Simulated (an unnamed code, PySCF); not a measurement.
System: MgCl₂, net charge 0, triplet state. 
Coordinates optimised at B3LYP-D3(BJ)/def2-TZVP (unnamed code):
```xyz
3

Mg     0.7686     0.7465     1.0083
Cl     0.6906    -0.0195    -1.2697
Cl    -1.2331    -0.5074     0.5579
```
Charge 0, spin multiplicity 3.

Dipole moments at this geometry, in debye (magnitudes).

```tsv
level	program	dipole (D)
BLYP/def2-TZVPD	unnamed code	2.15
revPBE/def2-TZVPD	unnamed code	1.98
BP86/def2-TZVPD	PySCF	2.07
PBE0/def2-TZVPD	PySCF	2.08
BHLYP/def2-TZVPD	unnamed code	2.22
r2SCANh/def2-TZVPD	unnamed code	2.07
PW6B95/def2-TZVPD	PySCF	2.19
CAM-B3LYP/def2-TZVPD	unnamed code	2.20
CCSD(T)/def2-SVPD	unnamed code	(withheld)
```

### Question
Fill in the missing entries.

### Answer

- CCSD(T)/def2-SVPD, dipole (D): 1.95
